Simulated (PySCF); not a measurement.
germyloxygermane (Ge₂H₆O), SMILES [GeH3][O][GeH3]. Heavy atoms are numbered as in [O:1]([GeH3:2])[GeH3:6]. Hydrogens are named by the atom that carries them.

Geometry optimised at r2SCAN-D4/def2-SVP.

All values below come from CAM-B3LYP/def2-TZVP in PySCF.

ESP charges are fitted to the potential on shells at 1.4 to 2.0 van der Waals radii. Atomic charges (e), one atom of each kind:

```
atom        meta-Löwdin  Löwdin  Mulliken  ESP fit    IAO
----------  -----------  ------  --------  -------  -----
O1                -0.80   -0.25     -0.54    -0.39  -0.83
Ge2 (GeH3)         0.63    0.33      0.32     0.34   0.74
H on Ge2          -0.06   -0.06     -0.01    -0.04  -0.09
H' on Ge2         -0.08   -0.07     -0.02    -0.05  -0.12
```

The geometry is C2v. On each Ge, H lies in the Ge–O–Ge plane and the two equivalent H' lie out of it.
